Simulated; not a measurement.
Compare A (`C=[C]([GeH3])C=O`) with its isomer B (`CC#C[O][GeH3]`).

Calculated with an electronic-structure code (gas phase, PBE0-D4/def2-TZVP geometries, no zero-point term in ΔE). CBS: MP2 limit from def2 TZ/QZ plus the TZ coupled-cluster correction, frozen cores. DFT in def2-TZVPP. B3LYP here is the variant with VWN-RPA as its local correlation; programs differ in this. For Ge outer-core shells are correlated without core-valence functions, which leaves a few kJ/mol of doubt a bond. Scalar relativity is left out up to krypton. One conformer a species, not always the lowest.

(1) Which isomer does CCSD(T)/CBS put lower? Give the gap. (Estimate.)

(2) Give E(B) − E(A) in kcal/mol with HF/def2-TZVPP, B2PLYP, MP2/def2-TZVPP, B3LYP, PBE-D4, PBE0-D4, CCSD(T)/def2-TZVPP. (Estimate.)

Largest T1 diagnostic: 0.014.

## Answers

(1) The calculation gave: A, by 19.5 kcal/mol.

(2) The calculation gave: HF/def2-TZVPP 16.7, B2PLYP 17.5, MP2/def2-TZVPP 17.2, B3LYP 17.4, PBE-D4 20.0, PBE0-D4 19.1, CCSD(T)/def2-TZVPP 20.1. None reverses the order clearly.

The D4 term adds +1.6 kcal/mol with B3LYP and +0.8 kcal/mol with PBE0; it sums over pairs of atoms, weighted by their polarisabilities, and B3LYP, whose exchange is more repulsive, gets the larger term. From PBE to PBE0 (25 % exact exchange), in def2-TZVPP and without D4, E(B) − E(A) moves by −0.8 kcal/mol.

Wall-clock times of runs on species here (11 atoms): PBE-D4/def2-TZVPP single point (2 runs), 1.9 to 2.6 s each; PBE0-D4/def2-TZVPP single point (2 runs), 2.4 to 3.3 s each; PBE0-D4/def2-TZVP relaxation (2 runs), 19 to 26 s each; CCSD(T)/def2-TZVPP single point (2 runs), 2.4 to 4.4 min each. They ran on 4 threads of Arm Neoverse V1 or Intel Xeon Platinum 8488C. The hosts were shared with other jobs. The program was a development build.
